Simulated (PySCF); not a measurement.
Cartesian coordinates in Å; atom numbers follow the order of the lines, from 1:
```xyz
10

Co    0.024   -0.004    0.094
Br    0.112    0.020    2.493
C    -0.020   -0.019   -1.667
O    -0.046   -0.031   -2.803
C     1.838   -0.029    0.185
O     2.968   -0.049    0.292
C    -0.883    1.562    0.259
O    -1.456    2.530    0.412
C    -0.912   -1.550    0.285
O    -1.500   -2.506    0.454
```

Geometry: PBE0-D3(BJ)/def2-SVP; GIAO shifts from PySCF, gas phase, non-relativistic, averaged over equivalent atoms.

At PBE0/pcSseg-1 (pcSseg-2 on Co) (250 basis functions, 90 s wall time on 1 thread of an AMD EPYC 7B13, shared host):
```
       atoms  δ (ppm)
         Co1  -2277.2
         Br2  -1095.7
 C3/C5/C7/C9    220.8
O4/O6/O8/O10    439.5
```

Shifts are taken against calculated references (same method and geometry level): [Co(CN)6]3- for $^{59}$Co (σ = -6792.94 ppm); $^{79}$Br (σ = 2584.45 ppm) against HBr; TMS for $^{13}$C (σ = 184.41 ppm); $^{17}$O (σ = 334.56 ppm) vs H2O.

Task: Estimate the result of repeating the calculation with B3LYP/pcSseg-1 (pcSseg-2 on Co).

Result: 
```
       atoms  δ at B3LYP/pcSseg-1 (pcSseg-2 on Co)  change
         Co1                               -2132.0  +145.2
         Br2                               -1001.0   +94.7
 C3/C5/C7/C9                                 219.4    -1.4
O4/O6/O8/O10                                 438.6    -0.9
```

References, each an isolated molecule treated in the same way: $^{59}$Co (σref -6330.60) vs [Co(CN)6]3-; $^{79}$Br (σref 2544.71) against HBr; $^{13}$C (σref 179.24) vs TMS; $^{17}$O (σref 334.04) against H2O.

The largest change is at Co1 (Co bonded to 4 C, Br). Cost: 250 basis functions, 59 s wall time on 1 thread of an AMD EPYC 7B13, shared host.

Relativistic effects, spin–orbit coupling among them, are left out; they matter for Br and for the light atoms bonded to it. The averaged C atoms aren't alike in the static structure (σ from -59 to -29 ppm); the average presumes fast exchange among these sites. Unscaled 17O shifts of doubly bonded oxygen tend to come out too high, by tens of ppm or more. Experimental scales use liquid or dissolved standards, which lie at an offset from isolated H2O (liquid H2O: subtract about 36 ppm).
